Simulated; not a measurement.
Results of a calculation; reference values are marked as such.
Species: Sg3+. Configuration: [Rn] 5f14 6d2 7p1 (not the ground configuration).

Level of theory: Dirac Kohn-Sham, PBEsol, spin-unpolarised, spherical densities, point nucleus; open shells are shared between the two j in proportion to 2j + 1 (a radial shooting solver on a logarithmic mesh with Libxc functionals).

Energy parts (hartree):
total: -40816.5829
kinetic: 55827.0554
electron-nucleus: -110715.6125
Hartree: 14691.8026
exchange-correlation: -619.8284

Orbitals (lengths in bohr, moments of r in powers of bohr; r(max) is where P^2 peaks):
| orbital | occ. | eigenvalue (hartree) | <r^4> | r(max) |
|---|---|---|---|---|
| 1s1/2 | 2 | -6097.489 | 8.686e-08 | 0.006026 |
| 2s1/2 | 2 | -1207.508 | 0.00001086 | 0.03828 |
| 2p1/2 | 2 | -1168.140 | 5.911e-06 | 0.02593 |
| 2p3/2 | 4 | -874.4283 | 0.00001510 | 0.03693 |
| 3s1/2 | 2 | -318.8865 | 0.0003888 | 0.1095 |
| 3p1/2 | 2 | -301.2947 | 0.0003213 | 0.1004 |
| 3p3/2 | 4 | -231.1469 | 0.0006326 | 0.1219 |
| 3d3/2 | 4 | -205.5031 | 0.0003855 | 0.09255 |
| 3d5/2 | 6 | -192.7641 | 0.0004609 | 0.09794 |
| 4s1/2 | 2 | -88.77652 | 0.007425 | 0.2425 |
| 4p1/2 | 2 | -80.59949 | 0.007316 | 0.2376 |
| 4p3/2 | 4 | -61.06195 | 0.01320 | 0.2775 |
| 4d3/2 | 4 | -48.81033 | 0.01281 | 0.2636 |
| 4d5/2 | 6 | -45.49418 | 0.01485 | 0.2742 |
| 4f5/2 | 6 | -29.35855 | 0.01286 | 0.2262 |
| 4f7/2 | 8 | -28.40692 | 0.01378 | 0.2307 |
| 5s1/2 | 2 | -22.41487 | 0.1138 | 0.4876 |
| 5p1/2 | 2 | -18.94015 | 0.1285 | 0.4954 |
| 5p3/2 | 4 | -13.60276 | 0.2346 | 0.5727 |
| 5d3/2 | 4 | -8.68391 | 0.3353 | 0.5985 |
| 5d5/2 | 6 | -7.91205 | 0.3959 | 0.6216 |
| 6s1/2 | 2 | -4.49625 | 2.379 | 0.9979 |
| 6p1/2 | 2 | -3.37504 | 3.465 | 1.065 |
| 6p3/2 | 4 | -2.42634 | 7.354 | 1.271 |
| 5f5/2 | 6 | -2.31599 | 1.321 | 0.6979 |
| 5f7/2 | 8 | -2.17938 | 1.488 | 0.7125 |
| 6d3/2 | 0.8 | -1.21599 | 25.23 | 1.588 |
| 6d5/2 | 1.2 | -1.14131 | 30.81 | 1.671 |
| 7p1/2 | 0.333333 | -0.91059 | 120.2 | 2.621 |
| 7p3/2 | 0.666667 | -0.76210 | 216.5 | 3.102 |

The highest occupied level is 7p3/2 at -20.738 eV. The density falls to 0.001 e/bohr^3 at r = 4.23 bohr.

The calculation behind this took 0.35 s on one thread (processor not recorded).
